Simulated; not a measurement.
Molecule: C4H5, net charge -1, singlet state. It need not be the lowest isomer of its formula. Whether it binds its extra electron was not tested at this geometry. 
Geometry from a B3LYP-D3(BJ)/def2-TZVP optimisation:
SMILES: C1([CH-]C=1)C
```xyz
9

C      1.5379    -0.0051     0.0090
C      0.0601     0.0622    -0.0774
C     -0.9936     0.7136     0.3225
C     -1.1045    -0.8448    -0.2461
H      1.8052    -0.9240     0.5511
H      2.0006    -0.0876    -0.9829
H      1.9780     0.8591     0.5226
H     -1.2837     1.3596     1.1448
H     -1.4989    -0.7628    -1.2838
```
Charge -1, spin multiplicity 1.

### Question
Give the harmonic wavenumbers at B3LYP-D3(BJ)/def2-TZVP (finite differences of forces, unscaled).

### Answer
177, 203, 269, 355, 534, 791, 846, 959, 1014, 1073, 1120, 1224, 1365, 1457, 1478, 1761, 2721, 2947, 2991, 3010, 3106 cm⁻¹. Zero-point energy 42.0 kcal/mol.

### Question
From these and the geometry, give the ideal-gas thermochemistry at 298.15 K and 1 atm (rigid rotor, harmonic oscillator).

### Answer
Point group C1, rotational symmetry number 1. Rotational constants 19.97, 6.938, 5.459 GHz. S(trans) 37.83, S(rot) 23.57, S(vib) 8.60, S(elec, spin only) 0.00, S 70.0 cal/(mol K). H(298) - H(0) 3.93 kcal/mol; G - E(el) 25.1 kcal/mol.
